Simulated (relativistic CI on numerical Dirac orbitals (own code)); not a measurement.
Calculated at this level of theory: Dirac-Coulomb-Breit CI, KLI orbitals optimised for each configuration, model QED, unscaled Slater integrals (own radial code, finite nucleus).

The strongest absorption lines from the ground level of an ion, among the configurations computed and to levels below about 440 eV (vacuum wavelength in nm, gf): 3.0002 (0.00011), 3.2321 (0.11), 3.2825 (0.82), 3.3340 (0.0018), 3.3439 (0.022), 3.4503 (0.0011), 3.5605 (0.00012), 3.6533 (0.00012).

Problem. Which ion is it?
A. Th XXXIII
B. Th XXIX
C. Th XXXI
D. Cm XXXVII

Solution. C. Th XXXI has 60 electrons and the ground level 4d¹⁰4f¹⁴ ¹S0; the strongest line goes to 4d¹⁰4f¹³5d ¹P°1. The pattern of lines fixes the number of electrons, and along that sequence the line energies rise steadily with the charge (about as its square where n changes within one kind of shell, about linearly where n is kept but much faster in heavy ions where fine structure, which grows about as Z⁴, sets the gap, and irregularly where shells cross), which fixes Z. Configurations outside the model, such as inner-shell arrays, can give stronger lines. At this charge energies of transitions that change n are usually good to better than 1 %, and those within a shell (Δn = 0) to a few per cent.

LS names give the leading component of a level, which can be under half, so a name can repeat, a term be missing and a line seem to break the LS rules.

Run time: the calculation behind this needed 2 s of wall time on one thread (processor not recorded).
